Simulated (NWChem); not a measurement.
```json
[
 {"": "A", "SMILES": "C(=C=C[SiH3])(Cl)F", "formula": "C3H4ClFSi", "geometry optimised at": "B3LYP/6-31G* (spherical d)"},
 {"": "B", "SMILES": "C[C@@H](F)[SiH](F)F", "formula": "C2H5F3Si", "geometry optimised at": "PBE0/def2-SVP"},
 {"": "C", "SMILES": "CC(F)(F)[SiH2]F", "formula": "C2H5F3Si", "geometry optimised at": "PBE0/def2-SVP"},
 {"": "D", "SMILES": "F[SiH2]CC(F)F", "formula": "C2H5F3Si", "geometry optimised at": "PBE0/def2-SVP"}
]
```

Task: Rank by dipole moment, lowest first, as NWChem gives it at CAM-B3LYP/def2-TZVP. Flexible species stand in one conformer each, which need not be the lowest.

Result: D (0.91 D), C (1.57 D), A (2.04 D), B (3.23 D)
